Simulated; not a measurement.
Reactions of `[CH3][In]([NH2])[NH2]`.

Gas-phase electronic energies from the program, PBE0-D4/def2-TZVP geometries. CCSD(T)/CBS is the MP2 limit (def2-TZVPP, def2-QZVPP) plus CCSD(T) − MP2 in def2-TZVPP, frozen cores. This one scheme is used for every species. Functionals use def2-TZVPP. Triplets are unrestricted, without spin–orbit coupling. Elements past krypton have def2 core potentials. For In, Te outer-core shells are correlated without core-valence functions, which leaves a few kJ/mol of doubt a bond. One conformer a species, not always the lowest.

```
                                                             reaction  LDA (SPW92) (kcal/mol)  ωB97M-V (kcal/mol)  B2PLYP (kcal/mol)
      `[CH3][In]([NH2])[NH2]` → `[CH2]` (triplet) + `[NH2][InH][NH2]`                   124.7               109.6              107.7
         `[CH3][In]([NH2])[NH2]` + H₂S → `[NH2][In]([NH2])[SH]` + CH₄                   -25.4               -26.4              -27.0
`[CH3][In]([NH2])[NH2]` + `FC[TeH]` → `[CH3][In]([NH2])[TeH]` + `NCF`                   -34.6               -33.1              -33.0
         `[CH3][In]([NH2])[NH2]` + H₂O → `[NH2][In]([NH2])[OH]` + CH₄                    -9.4               -10.8              -12.5
```

Q: Give the CCSD(T)/CBS values in the same order. (Estimate.)

A: The calculation gave: 110.6, -26.4, -31.9, -10.8 kcal/mol.

Largest T1 diagnostic: 0.015, for `[NH2][In]([NH2])[OH]`.

Wall times of runs on species here (3 to 11 atoms): PBE0-D4/def2-TZVPP single point (11 runs), 0.2 to 11 s each on 2 to 4 threads; PBE0-D4/def2-TZVP vibrational analysis (11 runs), 0.8 s to 7.2 min each on 2 to 4 threads, plus one NVIDIA H100 GPU for one of the runs. They ran on various AMD EPYC, Arm Neoverse and Intel Xeon processors (where recorded). Some hosts and some GPUs were shared with other jobs. The program was a development build.
